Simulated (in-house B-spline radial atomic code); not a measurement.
A calculation on Sg VI (Sg5+): its settings, and results tabulated from the run. Computed with a radial B-spline atomic code at the basis-set limit: Dirac-Kohn-Sham BHandHLYP, spherical fractional occupations, Fermi nucleus of rms radius 5.96664 fm.

Command:
```bash
python run_scf.py task.json out
```
Settings (nuclear radius in fm, mass in u):
```
Z                106
configuration    [Rn] 5f14 6d1
hamiltonian      dirac
method           bhandhlyp
spin_polarised   False
nucleus          fermi
rms_radius       5.96664
atomic_mass      269.12849
speed_of_light   137.035999084
```

Output (hartree, bohr):
```
 radial grid: 70 intervals, B-splines of order 8, outer radius 33.6842 bohr

 iter        energy (Eh)    residual
    1      -40720.094882    3.04e+00
    2      -40729.284438    4.58e-01
    3      -40733.316927    1.26e-01
    4      -40733.458335    4.85e-02
    5      -40733.474736    1.63e-02
    6      -40733.476646    1.09e-03
    7      -40733.476652    8.95e-05
    8      -40733.476652    4.73e-05
    9      -40733.476652    2.49e-06
   10      -40733.476652    2.94e-07

 total energy                    -40733.47665
 kinetic                           54913.5637
 electron-nucleus                -109627.4856
 Hartree                           14600.2725
 exact exchange                     -302.6240
 exchange-correlation               -317.2033

 first-order corrections (not in the total)
   Gaunt                            71.4855
   retardation                      -7.3574
   frequency dependence             -1.9760
   self-energy                      65.1554
   Uehling                         -20.8218
   Wichmann-Kroll                    1.2692
   recoil                            0.0428

 orbital      occ     eigenvalue          <r>       <r^2>       <1/r>     <1/r^3>     <1/r^2>       r_max    small
 1s1/2      2.000     -6088.1637    0.0108788 0.000170441     162.567           -     82486.9    0.006084  1.79e-01
 2s1/2      2.000     -1210.3769    0.0446955   0.0024454     42.6982           -     15224.8     0.03844  4.35e-02
 2p1/2      2.000     -1174.5793    0.0352565  0.00161547     42.9266           -     5277.62     0.02599  4.40e-02
 2p3/2      4.000      -881.5073    0.0475792  0.00276503     26.9083     59837.8      1001.2     0.03693  3.45e-02
 3s1/2      2.000      -322.2907     0.117547   0.0159991     15.1804           -     3694.19      0.1098  1.52e-02
 3p1/2      2.000      -305.4129     0.109301   0.0141095     15.1437           -     1350.94      0.1005  1.53e-02
 3p3/2      4.000      -235.1772     0.131237   0.0200785     10.8872     15850.3     261.165      0.1218  1.25e-02
 3d3/2      4.000      -209.0304     0.112282   0.0148113     10.7791      2853.1     147.679     0.09257  1.24e-02
 3d5/2      6.000      -196.2651     0.118432   0.0163506     10.0706     1993.02     124.812     0.09796  1.17e-02
 4s1/2      2.000       -91.3302      0.25277   0.0723391     6.48481           -     1056.74      0.2431  5.81e-03
 4p1/2      2.000       -83.2750     0.248928   0.0707629     6.38934           -     384.955      0.2378  5.73e-03
 4p3/2      4.000       -63.6168     0.289295   0.0951465     4.95445     4531.46     76.5443      0.2771  4.68e-03
 4d3/2      4.000       -51.0439     0.281695   0.0914205     4.78092      789.85     42.0527      0.2634  4.45e-03
 4d5/2      6.000       -47.6844     0.292923   0.0986203     4.52946     533.798     35.6744       0.274  4.22e-03
 5s1/2      2.000       -24.0433     0.508375    0.289204     2.95594           -     301.143      0.4897  2.08e-03
 5p1/2      2.000       -20.5471      0.52026    0.304274     2.84697           -     106.009      0.4968  1.98e-03
 5p3/2      4.000       -15.2138     0.602397    0.407459     2.29759     1206.48     21.2838      0.5724  1.57e-03
 4f5/2      6.000       -31.1413     0.273439   0.0865091     4.30056     141.785     22.2087      0.2262  3.86e-03
 4f7/2      8.000       -30.1830      0.27872   0.0897277     4.20664     129.845     21.1348      0.2307  3.76e-03
 5d3/2      4.000       -10.0824     0.648512    0.477315     2.08206     184.593     10.6555      0.5987  1.33e-03
 5d5/2      6.000        -9.2966     0.675302     0.51736       1.979     121.901     8.99817      0.6216  1.24e-03
 6s1/2      2.000        -5.6044      1.08247     1.30674     1.26826           -     66.7345       1.004  5.56e-04
 6p1/2      2.000        -4.4066      1.16789      1.5266     1.16207           -     21.2685       1.067  4.78e-04
 6p3/2      4.000        -3.3936      1.39125     2.16186    0.933019     210.316     4.01367       1.262  3.36e-04
 5f5/2      6.000        -3.3926     0.841252    0.832312     1.55144     21.2063     4.07354      0.6967  8.07e-04
 5f7/2      8.000        -3.2519     0.863095    0.876994     1.50931      18.928     3.82111      0.7112  7.71e-04
 6d3/2      0.400        -1.8604      1.80932     3.69414     0.70135     20.1936     1.39839       1.567  1.91e-04
 6d5/2      0.600        -1.7876      1.89081     4.02586    0.666261     12.9442     1.17199       1.644  1.73e-04
```

Cost of the run: 3 s on 1 thread of AMD EPYC 7R13 Processor, on a shared host.

For the Dirac Hamiltonian the kinetic term is c α·p + (β - 1)c².

Caution: exact exchange at fractional occupations of open shells leaves self-interaction of up to several eV.
